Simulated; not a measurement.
Ni V, configuration [Ar] 3d6 (the NIST ground configuration). Calculated with a radial shooting solver on a logarithmic mesh with Libxc functionals: non-relativistic Kohn-Sham, SCAN, spin-unpolarised, spherical densities, point nucleus; meta-GGA in the generalised Kohn-Sham scheme.

Local quantities along the radius. ELF = 1/(1 + alpha^2) is the electron localisation function; alpha = (tau - tau_W)/tau_unif compares the Pauli kinetic energy density with that of the uniform gas.

```
   r/bohr * ELF (the largest magnitude, 1, reaches the edge; | marks zero)
  0.00303 |                                                      *
 0.003946 |                                                      *
 0.005138 |                                                      *
  0.00669 |                                                      *
 0.008711 |                                                      *
  0.01125 |                                                      *
  0.01465 |                                                      *
  0.01908 |                                                      *
  0.02484 |                                                      *
  0.03235 |                                                     *
  0.04212 |                                                 *
  0.05485 |                                     *
  0.07142 |                   *
    0.093 |               *
   0.1211 |                           *
   0.1577 |                                         *
   0.2053 |                                            *
   0.2652 |                                 *
   0.3454 |           *
   0.4497 |                *
   0.5856 |                                     *
   0.7625 |                                          *
   0.9929 |                                    *
    1.293 |                   *
    1.684 |   *
    2.192 *
    2.854 *
    3.717 *
```

On this mesh the ELF has minima near r = 0.081, 0.40 bohr, which separate the shells, and maxima near 0.21 (0.81), 0.76 (0.78).

Run time: the calculation behind this took 0.07 s on one thread (processor not recorded).
